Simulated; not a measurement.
Reactions of `N=CCN`.

Isolated molecules relaxed with PBE0-D4/def2-TZVP; ΔE leaves out vibrations. CCSD(T)/CBS is the MP2 limit (def2-TZVPP, def2-QZVPP) plus CCSD(T) − MP2 in def2-TZVPP, frozen cores. This one scheme is used for every species. DFT in def2-TZVPP. For Se outer-core shells are correlated without core-valence functions, which leaves a few kJ/mol of doubt a bond. Scalar relativity is left out up to krypton. One conformer a species, not always the lowest.

```csv
reaction,r2SCAN-D4 (eV),ωB97X-V (eV)
`N=CCN` + `C=C=O` → `NCC=C=O` + `C=N`,0.43,0.40
`N=CCN` + `O[SiH](F)[SiH3]` → `N=C[Si](O)(F)[SiH3]` + CH₃NH₂,-0.08,-0.06
`N=CCN` + CH₃OH → `COCC=N` + NH₃,0.07,0.08
`N=CCN` + silanol → `NCO[SiH3]` + `C=N`,0.49,0.46
`N=CCN` + H₂Se → `N=C[SeH]` + CH₃NH₂,0.15,0.24
```

Q: Give the CCSD(T)/CBS values in the same order. (Estimate.)

A: The calculation gave: 0.35, -0.11, 0.07, 0.50, 0.21 eV.

Largest T1 diagnostic: 0.016, for `C=C=O`.

Wall-clock times of runs on species here: PBE0-D4/def2-TZVP vibrational analysis (12 runs), 4.5 s to 5 min each. They ran on 2 threads of various AMD EPYC and Arm Neoverse processors (where recorded). Some shared hosts; development build.
